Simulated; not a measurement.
Species: Md3+. Configuration: [Xe] 4f14 5d10 5f12 6s1 6p6 7p1 (not the ground configuration). Calculated with a radial shooting solver on a logarithmic mesh with Libxc functionals: scalar-relativistic Kohn-Sham, exchange-only LDA, spin-polarised, spherical densities, finite nucleus; open shells are filled with parallel spins first (spin-orbit coupling, left out, can overturn this in heavy ions); Fermi nuclear charge, rms radius 5.89 fm (estimated from 0.836 A^(1/3) + 0.57 fm).

Normalised radial functions P(r) = r R(r), r in bohr:

r         6s down  6p down
0.001292   0.1086   0.0050
0.001517   0.1173   0.0064
0.00178    0.1260   0.0082
0.002089   0.1343   0.0105
0.002432   0.1416   0.0133
0.002854   0.1480   0.0169
0.003349   0.1526   0.0215
0.00393    0.1547   0.0272
0.004611   0.1534   0.0344
0.005412   0.1477   0.0432
0.0063     0.1372   0.0533
0.007393   0.1198   0.0659
0.008676   0.0950   0.0808
0.01018    0.0622   0.0979
0.01195    0.0213   0.1168
0.01402   -0.0266   0.1367
0.01645   -0.0793   0.1562
0.01915   -0.1300   0.1725
0.02248   -0.1782   0.1844
0.02638   -0.2134   0.1869
0.03096   -0.2262   0.1756
0.03633   -0.2076   0.1461
0.04263   -0.1517   0.0956
0.04963   -0.0639   0.0283
0.05824    0.0556  -0.0576
0.06834    0.1814  -0.1471
0.0802     0.2806  -0.2208
0.09412    0.3157  -0.2549
0.1104     0.2575  -0.2279
0.1286     0.1113  -0.1367
0.1509    -0.1063   0.0165
0.1771    -0.3179   0.1894
0.2078    -0.4313   0.3209
0.2439    -0.3734   0.3485
0.2862    -0.1344   0.2374
0.3331     0.1911   0.0198
0.3909     0.4992  -0.2540
0.4588     0.6211  -0.4634
0.5384     0.4704  -0.5068
0.6318     0.0782  -0.3422
0.7414    -0.4182  -0.0101
0.8701    -0.8461   0.3858
1.013     -1.0736   0.7134
1.189     -1.0904   0.9248
1.395     -0.9264   0.9691
1.637     -0.6733   0.8683
1.921     -0.4201   0.6774
2.254     -0.2232   0.4607
2.624     -0.1040   0.2791
3.08      -0.0383   0.1409
3.614     -0.0113   0.0595
4.241     -0.0026   0.0206
4.977     -0.0004   0.0056
5.84      -0.0001   0.0012
6.799     0.0000   0.0002
7.979     0.0000   0.0000
9.363     0.0000   0.0000
10.99     0.0000   0.0000

6s down (empty): eigenvalue -96.625 eV, 5 radial nodes at r = 0.0129, 0.0542, 0.140, 0.305, 0.648 bohr, <r> = 1.21 bohr, 90 % of the charge inside 1.71 bohr. 6p down: eigenvalue -58.073 eV, 4 radial nodes at r = 0.0524, 0.149, 0.337, 0.745 bohr, <r> = 1.50 bohr, 90 % of the charge inside 2.15 bohr.

Cost: the run behind this needed 0.27 s on one thread (processor not recorded).
